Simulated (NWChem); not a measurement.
```json
[
 {"": "A", "SMILES": "I[SiH3]", "formula": "SiH3I", "geometry optimised at": "PBE0/def2-SVP"},
 {"": "B", "SMILES": "[OH][Zr]([Cl])([Cl])[OH]", "formula": "ZrH2O2Cl2", "geometry optimised at": "PBE0/def2-SVP"},
 {"": "C", "SMILES": "S[Si](S)(Cl)Cl", "formula": "SiH2S2Cl2", "geometry optimised at": "B3LYP/6-31G* (spherical d)"},
 {"": "D", "SMILES": "FC[SiH3]", "formula": "CH5FSi", "geometry optimised at": "PBE-D3(BJ)/def2-SVP"}
]
```

Rank by dipole moment, lowest first, as NWChem gives it at B3PW91/def2-SVP; def2 core potentials past Kr. Flexible species stand in one conformer each, which need not be the lowest.

A (1.29 D), D (1.59 D), C (1.88 D), B (4.07 D)
